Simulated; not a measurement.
Results of a calculation; reference values are marked as such.
Pr2+, configuration [Xe] 4f3 (the NIST ground configuration).

Code: a radial shooting solver on a logarithmic mesh with Libxc functionals. Model: scalar-relativistic Kohn-Sham, LDA (Slater exchange, Perdew-Wang correlation), spin-polarised, spherical densities, finite nucleus; open shells are filled with parallel spins first (spin-orbit coupling, left out, can overturn this in heavy ions); Fermi nuclear charge, rms radius 4.8919 fm.

Energy parts (eV):
part                      energy
total                 -251149.47
kinetic                266648.28
electron-nucleus      -608764.34
Hartree                 96647.71
exchange-correlation    -5681.12

Orbitals (lengths in bohr, moments of r in powers of bohr; r(max) is where P^2 peaks; r(90%) holds 90 % of the orbital's charge):
orbital  occ.  eigenvalue (eV)   r(max)  r(90%)      <r^2>
1s down     1        -41782.43  0.01543  0.0435  0.0007908
1s up       1        -41782.43  0.01543  0.0435  0.0007908
2s up       1        -6733.419  0.08733   0.159    0.01255
2s down     1        -6733.400  0.08733   0.159    0.01255
2p up       3        -6029.689  0.07029   0.147    0.01001
2p down     3        -6029.677  0.07029   0.147    0.01001
3s up       1        -1462.156   0.2494   0.400    0.08499
3s down     1        -1461.389   0.2493   0.400    0.08494
3p up       3        -1239.176   0.2441   0.405    0.08496
3p down     3        -1238.416   0.2440   0.405    0.08489
3d up       5        -925.0839   0.2004   0.387    0.07228
3d down     5        -924.4853   0.2003   0.387    0.07219
4s up       1        -301.0351   0.5791   0.896     0.4382
4s down     1        -298.9926   0.5789   0.895     0.4380
4p up       3        -228.1435   0.6046   0.961     0.4957
4p down     3        -226.0879   0.6044   0.961     0.4955
4d up       5        -123.8413   0.6359    1.10     0.6156
4d down     5        -121.7830   0.6355    1.10     0.6161
5s up       1         -52.5100    1.348    2.16      2.526
5s down     1         -51.1724    1.354    2.18      2.564
5p up       3         -34.7262    1.526    2.55      3.442
5p down     3         -33.6704    1.538    2.58      3.519
4f up       3         -14.7790   0.6929    1.99      1.707
5d up       0         -13.8445    2.131    3.93      7.765
5d down     0         -13.3248    2.172    4.02      8.109
6s up       0         -13.2998    3.321    5.20      14.85
6s down     0         -13.0245    3.358    5.27      15.21
4f down     0         -13.0213   0.6946    2.10      1.887
6p up       0          -9.4590    4.016    6.36      22.02
6p down     0          -9.2643    4.073    6.46      22.67
5f up       0          -3.9283    6.130    10.7      58.12
5f down     0          -3.8674    6.323    10.9      60.89

The highest occupied level is 4f up at -14.779 eV. Summed over all electrons, <r^2> = 42.59 bohr^2, which gives a Langevin (diamagnetic) susceptibility term of -33.7 x 10^-6 cm^3/mol. For comparison, the ionisation energy in NIST's Atomic Spectra Database is 21.624 eV (measured). In exact Kohn-Sham theory the highest level is minus the ionisation energy, but local and semilocal functionals leave it too shallow, through self-interaction and a potential that decays too fast; potentials with the right tail come closer. The density falls to 0.001 e/bohr^3 at r = 3.63 bohr. The spin density at the nucleus is -0.364 e/bohr^3 (1s 0.006, 2s -0.260, 3s -3.606, 4s -0.559, 5s 4.055). Spin moment in Bohr magnetons: 3.

The calculation behind this took 0.27 s on one thread (processor not recorded).
